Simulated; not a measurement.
Reactions of FH2InO (`[OH][InH][F]`).

Program: an electronic-structure code. Geometries: PBE0-D4/def2-TZVP. ΔE: electronic, gas phase. CBS: MP2 limit from def2 TZ/QZ plus the TZ coupled-cluster correction, frozen cores. This one scheme is used for every species. Open shells (•) are unrestricted, without spin–orbit coupling. def2 core potentials past Kr. For In outer-core shells are correlated without core-valence functions, which leaves a few kJ/mol of doubt a bond. One conformer a species, not always the lowest. Close contacts that the SMILES don't draw, and that count in the energies: O···B 1.68 Å in `BCO`.

(1) Order these by ΔE at CCSD(T)/CBS, lowest first. (Best estimate.)
A. `[OH][InH][F]` + `BCOC#N` → `N#C[O][InH][F]` + `BCO`
B. `[OH][InH][F]` + `CC(C)[Si]N` → `[NH2][InH][OH]` + `CC(C)[Si]F`
C. `[OH][InH][F]` + CH₃NH₂ → `C[NH][InH][F]` + H₂O
D. `[OH][InH][F]` + `[CH3]`• → `[O][InH][F]`• + CH₄
E. `[OH][InH][F]` + H₂S → `[F][InH][SH]` + H₂O
F. `[OH][InH][F]` + HCl → `[F][InH][Cl]` + H₂O
G. `[OH][InH][F]` + `O[SiH2][SiH2]S` → `[OH][In]([F])[SH]` + `O[SiH2][SiH3]`
H. `[OH][InH][F]` + `OC(O)=S` → `O[C](=S)[InH][F]` + hydrogen peroxide

Largest T1 diagnostic: 0.019, for `O[C](=S)[InH][F]`.

Results:

(1) F (-21.2 kcal/mol), E (-16.1 kcal/mol), G (-6.6 kcal/mol), A (-4.1 kcal/mol), B (-0.6 kcal/mol), C (+1.8 kcal/mol), D (+12.4 kcal/mol), H (+86.8 kcal/mol).

Wall times of runs on species here (2 to 14 atoms): PBE0-D4/def2-TZVP relaxation (23 runs), 0.6 to 94 s each; PBE0-D4/def2-TZVP vibrational analysis (21 runs), 0.8 s to 3.3 min each. They ran on 2 to 4 threads of various AMD EPYC, Arm Neoverse and Intel Xeon processors (where recorded). Some hosts were shared with other jobs. The program was a development build.
